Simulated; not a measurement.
Basis sets compared for trans-V(THF)2Br4 (C8H16Br4O2V). The state is a doublet with charge 0. Geometry PBE-D4/def2-SVP. The program on 4 threads of AMD EPYC 7R13 on a shared host and a share (37 GiB) of an NVIDIA H100 80GB HBM3; times are rough, and most runs start from earlier orbitals.

```xyz
31

Br    0.961    0.364   -2.228
Br   -1.072   -0.340    2.180
Br    0.379    2.356    0.540
Br   -0.285   -2.380   -0.500
C     3.113    0.117    0.291
C     4.126   -0.226    1.376
C     3.593   -1.567    1.899
C     2.089   -1.328    1.913
C    -2.354   -0.078   -2.065
C    -3.839    0.247   -2.041
C    -3.878    1.551   -1.232
C    -2.850    1.289   -0.142
O     1.852   -0.433    0.783
O    -1.850    0.431   -0.785
V    -0.043    0.009   -0.019
H     2.959    1.201    0.124
H     3.342   -0.371   -0.679
H     5.157   -0.285    0.976
H     4.111    0.540    2.179
H     3.851   -2.389    1.199
H     3.979   -1.836    2.902
H     1.472   -2.235    1.753
H     1.745   -0.814    2.834
H    -2.099   -1.155   -2.104
H    -1.792    0.451   -2.865
H    -4.255    0.349   -3.062
H    -4.404   -0.554   -1.518
H    -3.567    2.410   -1.861
H    -4.876    1.778   -0.809
H    -2.312    2.181    0.235
H    -3.251    0.721    0.725
```

Single mean-field runs in def2-TZVP are fitted with def2-universal-jkfit.

Binding counts from free atoms (Br doublet, C triplet, O triplet, V quartet, H doublet) in the same basis, without a counterpoise term.

| level | functions | energy (Eh) | HOMO (eV) | LUMO (eV) | binding per atom (eV) | wall time |
| --- | --- | --- | --- | --- | --- | --- |
| PBE-D4/def2-SVP | 379 | -11701.7598 | -4.91 | -4.62 | – | 7.5 s |
| PBE0-D4/def2-SVP | 379 | -11702.1554 | -6.60 | -4.29 | 4.09 | 10 s |

Question: Estimate the rows for PBE-D4/def2-TZVP (with forces), PBE0-D4/def2-TZVP.

Answer: 
```tsv
level	functions	energy (Eh)	HOMO (eV)	LUMO (eV)	binding per atom (eV)	wall time
PBE-D4/def2-TZVP (with forces)	643	-11703.6372	-5.04	-4.75	–	15 s
PBE0-D4/def2-TZVP	643	-11704.0234	-6.74	-4.27	–	21 s
```
